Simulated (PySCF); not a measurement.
Values are calculated unless marked as measured or tabulated.
## CH6FGe2

The system: CH6FGe2, a small molecule (built as: C site whose three back bonds go to GeH3, GeH3, F); neutral, doublet. The structure, one conformer, was relaxed in the gas phase by PBE0-D3(BJ)/def2-SVP. No frequency run checks that it is a minimum.

SMILES: F[C]([GeH3])[GeH3]

```csv
atom,x (Å),y (Å),z (Å)
C1,0.644,-0.045,-0.082
Ge2,0.090,0.796,1.580
Ge3,-0.415,-0.786,-1.533
F4,1.975,-0.097,-0.271
H5,-1.446,0.778,1.624
H6,0.607,2.247,1.635
H7,0.667,0.022,2.780
H8,-1.891,-0.734,-1.107
H9,-0.209,0.036,-2.820
H10,0.014,-2.241,-1.803
```

EPR values by unrestricted B3LYP, IGLO-III on C F, def2-TZVP-core on Ge, pcH-1 on H (-core: s and p functions uncontracted, three tight s functions added).

(1) Predict g and the largest hyperfine couplings. Where does the spin sit?

(2) How do the isotropic couplings move with BHandHLYP?

## Answers

(1) g = 2.0004, 2.0013, 2.0045. The spin sits on C1 (92 %, bonded to 1 F + 2 Ge) by Mulliken populations.
| atom | isotope | isotropic (MHz) | dipolar, principal values (MHz) |
| --- | --- | --- | --- |
| F4 | 19F | 134.4 | -242.6, -218.4, 461.0 |
| C1 | 13C | 100.7 | -77.5, -72.3, 149.8 |
| H9 | 1H | 62.1 | -2.7, -2.2, 4.9 |
| H6 | 1H | 56.8 | -2.7, -2.2, 4.9 |
| H7 | 1H | 55.6 | -2.7, -2.2, 4.9 |
| H10 | 1H | 50.2 | -2.7, -2.2, 5.0 |

(2) F4 134.4 to 199.7 MHz, C1 100.7 to 135.2 MHz, H9 62.1 to 58.5 MHz, H6 56.8 to 53.6 MHz.

Hyperfine couplings lack scalar relativity, which matters from Cu on.

The 2 runs behind this took 8.6 min in all, one thread each of Arm Neoverse V2 on a shared host, launched as `OMP_NUM_THREADS=1 python cluster_run.py task.json out`.
